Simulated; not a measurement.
Trial structure: GaH3 (intended: SMILES [GaH3]), every atom displaced at random, sigma 0.30 A.

```xyz
4

Ga     0.1815    -0.2943     0.3603
H      0.1908    -0.7990     1.5530
H     -0.0447     1.8565    -0.3613
H     -0.3276    -0.7633    -1.5520
```
Charge 0, spin multiplicity 1.

Method: frozen-core CCSD(T)/def2-TZVP, restricted.

After 6 energy evaluations the energy has fallen by 82.0 kcal/mol and the intended bonds are there. Against the start: Newly counted as bonds: Ga1–H3 (2.28 → 1.57 Å), Ga1–H4 (2.03 → 1.57 Å). The end point (D3h): minimum.

Final geometry:
Bond lengths (Å): Ga1–H2 1.566, Ga1–H3 1.566, Ga1–H4 1.566; angles (°): H2–Ga1–H3 120.0, H2–Ga1–H4 120.0, H3–Ga1–H4 120.0.

Bonds are judged by distance (1.2 times the sum of covalent radii, 1.32 for bridging hydrogen, 1.5 where pieces are held stiffly; atoms across a flat four-ring of two O, N, S or halogen bridges, and doubly bridged s-block atoms, are not joined).
